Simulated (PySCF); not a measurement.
# Magnetisability: `CC(C)[P@@](C)(=O)O`, C4H11O2P

Geometry:
```
atom   x (Å)   y (Å)   z (Å)
  C1  -1.283  -1.174  -0.228
  C2  -0.749  -0.030   0.618
  C3  -1.373   1.310   0.261
  P4   1.088   0.117   0.503
  C5   1.572   0.201  -1.262
  O6   1.673   1.159   1.357
  O7   1.610  -1.352   0.944
  H8  -1.191  -0.943  -1.287
  H9  -0.730  -2.087  -0.020
 H10  -2.336  -1.347  -0.009
 H11  -0.932  -0.239   1.679
 H12  -2.438   1.311   0.489
 H13  -0.890   2.102   0.829
 H14  -1.248   1.521  -0.800
 H15   1.288  -0.703  -1.789
 H16   2.653   0.321  -1.288
 H17   1.111   1.070  -1.723
 H18   2.167  -1.232   1.716
```

Computed, not measured: GIAO HSE06/def2-SVP magnetisability, rotational g tensor and spin-rotation constants, non-relativistic, gas phase in PySCF 2.14.0. Geometry: GFN2-xTB.

Problem. How diamagnetic is it, and how anisotropic?

Solution. Isotropic -1360 × 10⁻³⁰ J/T², or -81.9 × 10⁻⁶ cm³/mol; principal values -1380, -1373, -1327 × 10⁻³⁰ J/T², anisotropy 50 × 10⁻³⁰ J/T² (root of half the summed squared differences of the principal values). The susceptibility is in cgs units.

Problem. Split it along the inertial axes a, b, c into diamagnetic and paramagnetic parts about the centre of mass, with the quadrupole moment.

Solution. 
```tsv
axis	χ (10⁻⁶ cm³/mol)	diamagnetic (10⁻⁶ cm³/mol)	paramagnetic (10⁻⁶ cm³/mol)	summed x² of all electrons (Å²)	quadrupole Θ (D Å)
a	-80.0	-561.8	481.8	130.6	+3.08
b	-83.1	-793.7	710.6	75.9	-9.02
c	-82.7	-876.2	793.5	56.5	+5.93
```
Anisotropies 2χaa − χbb − χcc = +5.7 and 2χbb − χaa − χcc = -3.4 × 10⁻⁶ cm³/mol. Θ is traceless in Buckingham's convention.

Problem. And the rotational g tensor?

Solution. 
| axis | rotational constant (GHz) | g | nuclear part | electronic part |
| --- | --- | --- | --- | --- |
| a | 2.7659 | -0.0153 | 0.6108 | -0.6261 |
| b | 1.8148 | -0.0013 | 0.6045 | -0.6058 |
| c | 1.6034 | -0.0081 | 0.5896 | -0.5977 |

Asymmetric top; isotopes 12C, 1H, 16O, 31P; no vibrational averaging.

The PySCF run behind this (18 atoms in its input) took 35 s of wall time on one thread of Arm Neoverse V1, with a peak memory of 0.85 GiB. The host was shared with other jobs.
